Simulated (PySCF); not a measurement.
Species: boron phosphide flake of 4 rings (pyrene shape) `B1PB2PBP3BPBP4BPB(P1)P2B34`, charge 0, multiplicity 1, gas phase. Level: ωB97X-D3(BJ)/def2-SVP // B3LYP-D3(BJ)/def2-SVP (PySCF).  1 Ha = 27.2114 eV.

```
state (all at the geometry of the parent)  total energy (Ha)
-----------------------------------------  -----------------
parent, N electrons                              -2935.14632
N − 1 electrons                                  -2934.85440
N + 1 electrons                                  -2935.18829
```

The lowest singlet excitation (Tamm–Dancoff, same level and geometry) is 3.60 eV; the HOMO lies at -8.18 eV against the vacuum level. Excitations are Tamm–Dancoff values on a coarser integration grid. The basis has no diffuse functions, so Rydberg states are missing or too high.

Task: Work out the vertical ionisation energy, the vertical electron affinity and the fundamental gap. How much is the lowest singlet exciton bound, and how far is −ε(HOMO) from the ionisation energy?

Result: IE = E(N − 1) − E(N) = 0.29192 Ha = 7.94 eV. EA = E(N) − E(N + 1) = 0.04197 Ha = 1.14 eV. Both are measured against an electron at rest far away. Fundamental gap IE − EA = 6.80 eV. The basis has no diffuse functions, which puts the anion too high, so the affinity is too small and the gap too large. Exciton binding = fundamental gap − S1 = 6.80 − 3.60 = 3.20 eV for the lone molecule; screening in a film lowers it. IE − (−ε(HOMO)) = 7.94 − 8.18 = -0.24 eV, which is zero for the exact functional.
